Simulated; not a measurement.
Two structures of C4H12GeS, singlet, reached by relaxing down either side of one saddle point (PBE0-D4/def2-TZVP). Energies are electronic, without zero-point energy. Computed with an electronic-structure code (basis: def2-TZVPP and def2-QZVPP); correlated methods freeze the cores. Filled d shells of the heavier atoms are correlated. The def2 sets are not built for correlating such inner shells, so the correlated values are less sure here. Extrapolation: Hartree–Fock as exp(−7.88 √X), correlation as X^−2.97. First:

| atom | x (Å) | y (Å) | z (Å) |
| --- | --- | --- | --- |
| Ge1 | -0.3617 | -2.3626 | 1.2187 |
| S2 | -0.6349 | -1.3436 | -0.7261 |
| C3 | -0.0186 | 0.3806 | -0.4530 |
| C4 | -0.4191 | 1.1229 | -1.7223 |
| C5 | -0.6853 | 1.0169 | 0.7553 |
| C6 | 1.4947 | 0.3821 | -0.3021 |
| H7 | 1.9736 | -0.0704 | -1.1720 |
| H8 | -1.3484 | -1.8498 | 2.2831 |
| H9 | -0.6439 | -3.8398 | 0.9149 |
| H10 | 1.0735 | -2.1945 | 1.7502 |
| H11 | -1.5038 | 1.1356 | -1.8453 |
| H12 | -0.0652 | 2.1567 | -1.6681 |
| H13 | 0.0218 | 0.6578 | -2.6066 |
| H14 | -0.3897 | 0.5279 | 1.6867 |
| H15 | -1.7726 | 0.9708 | 0.6752 |
| H16 | -0.3871 | 2.0677 | 0.8291 |
| H17 | 1.8562 | 1.4112 | -0.2035 |
| H18 | 1.8105 | -0.1694 | 0.5858 |

Second:

```
atom    x (Å)    y (Å)    z (Å)
 Ge1  -0.0859  -2.8067   1.2025
  S2  -0.6960  -2.3570  -0.8833
  C3   0.2526   1.2037  -0.3297
  C4  -0.2326   1.5877  -1.6908
  C5  -0.7521   1.3167   0.7708
  C6   1.4936   0.7711  -0.1160
  H7   0.0655  -1.2454  -0.9329
  H8  -0.5540  -1.6951   2.1560
  H9  -0.7732  -4.1314   1.5573
 H10   1.4410  -2.9528   1.2931
 H11  -1.0942   0.9756  -1.9788
 H12  -0.5736   2.6280  -1.6993
 H13   0.5435   1.4725  -2.4483
 H14  -0.3270   1.0525   1.7395
 H15  -1.6056   0.6582   0.5762
 H16  -1.1475   2.3358   0.8308
 H17   2.2122   0.6900  -0.9243
 H18   1.8333   0.4967   0.8771
```

(1) Which bonds change from the first to the second?

(2) Give the saddle point's structure and its height above each. (To be estimated.)

The T1 diagnostic stays at or below 0.027. The T1 diagnostic is large here, which may signal multireference character or strong orbital relaxation, so CCSD(T) is less sure.

## Answers

(1) C₄H₁₂GeS ([CH3][C]([CH3])([CH3])[S][GeH3]) → GeH₄S ([SH][GeH3]) + C₄H₈ (C=C(C)C); bonds formed: S2–H7; bonds broken: S2–C3, C6–H7.

(2) The calculation gives: 2.686 eV above the first and 1.901 eV above the second (CCSD(T) at an estimated basis limit (MP2 extrapolated from triple and quadruple zeta, plus CCSD(T) − MP2 in triple zeta)).
```xyz
18
angstrom
Ge -0.4038 -2.5701 1.1150
S -0.3534 -1.8550 -0.9348
C 0.1744 0.9289 -0.3907
C -0.4357 1.3942 -1.6515
C -0.5753 1.0965 0.8678
C 1.5154 0.4767 -0.3851
H 1.1606 -0.6571 -0.6148
H -1.7832 -2.3018 1.7650
H -0.0993 -4.0780 1.2326
H 0.6431 -1.8319 1.9994
H -1.5175 1.2771 -1.6577
H -0.2044 2.4669 -1.7441
H 0.0003 0.8922 -2.5145
H -0.1559 0.5035 1.6793
H -1.6356 0.8791 0.7472
H -0.4831 2.1570 1.1513
H 2.1275 0.7592 -1.2383
H 2.0260 0.4628 0.5738
```

Labels in which every atom is bracketed show which atoms are joined, not bond orders.

For scale, one of the runs: CCSD(T)/def2-TZVPP, 382 basis functions, launched by `dft run in.yaml --threads 2 --pin off --events-out ev --progress --plain --max-ram 20480MiB --backend cuda --devices 0, --max-vram 18GiB`. Time: 27 s of wall clock on 2 CPU threads of an AMD EPYC 7R13 and a share of one NVIDIA H100; the host was shared. Peak host memory: 1.6 GiB.
